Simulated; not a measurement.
Cu₂, triplet, at a GFN2-xTB geometry of the parent state (such geometries of metal compounds can be far from the true shape) (another spin typed on purpose, not shown lowest).

The program was given this input:
Input:
```yaml
crystal:
  periodic: [false, false, false]
  atoms:
    - {symbol: Cu, position_ang: [-0.00000000, -0.00000000, -1.11239335]}
    - {symbol: Cu, position_ang: [0.00000000, 0.00000000, 1.11239335]}
basis:
  gaussian:
    orbitals: 6-31G
hamiltonian:
  xc: cam_b3lyp
magnetization: {spin_polarized: true, initial_magnetization: 2}
```

Question: What number of basis functions does the program with CAM-B3LYP/6-31G give?

Answer: 58

Question: Give the <S^2> at the level CAM-B3LYP/6-31G.

Answer: 2.059

Question: What total energy does CAM-B3LYP/6-31G give?

Answer: -3280.4875 Eh
